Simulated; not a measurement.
Isolated molecules relaxed with PBE0-D4/def2-TZVP; ΔE leaves out vibrations. CCSD(T)/CBS is the MP2 limit (def2-TZVPP, def2-QZVPP) plus CCSD(T) − MP2 in def2-TZVPP, frozen cores. This one scheme is used for every species. One conformer a species, not always the lowest.

Consider the substitution at a C–Si bond: `C=C([SiH3])BC` + H–F → `C=C(F)BC` + SiH₄.

```json
{"species": "`C=C([SiH3])BC`", "CCSD(T)/CBS(def2) energy (Eh)": "-433.42180"}
{"species": "H–F", "CCSD(T)/CBS(def2) energy (Eh)": "-100.39570"}
{"species": "`C=C(F)BC`", "CCSD(T)/CBS(def2) energy (Eh)": "-242.32614"}
{"species": "SiH₄", "CCSD(T)/CBS(def2) energy (Eh)": "-291.46306"}
```

Question: Work out ΔE.

Answer: ΔE = (-242.32614) + (-291.46306) − (-433.42180) − (-100.39570) = 0.02830 Eh = +74.3 kJ/mol.

Largest T1 diagnostic among the species: 0.012.

In def2-TZVPP, CCSD(T) changes the Hartree–Fock value by +21.1 kJ/mol (the triples alone add +2.0 kJ/mol) and MP2 changes it by +35.2 kJ/mol. The D4 term adds +12.1 kJ/mol with B3LYP and +6.8 kJ/mol with PBE0; it sums over pairs of atoms, weighted by their polarisabilities, and B3LYP, whose exchange is more repulsive, gets the larger term. From PBE to PBE0 (25 % exact exchange), in def2-TZVPP and without D4, ΔE moves by +8.3 kJ/mol.

B3LYP here is the variant with VWN-RPA as its local correlation; programs differ in this.

Wall times of runs on species here (2 to 14 atoms): PBE0-D4/def2-TZVPP single point (4 runs), 0.15 to 6 s each on 2 to 4 threads; MP2/def2-QZVPP single point (2 runs), 11 to 55 s each on 4 threads. They ran on Arm Neoverse N1 or Intel Xeon 6975P-C (where recorded). Some hosts were shared, so the times are rough. The program was a development build.
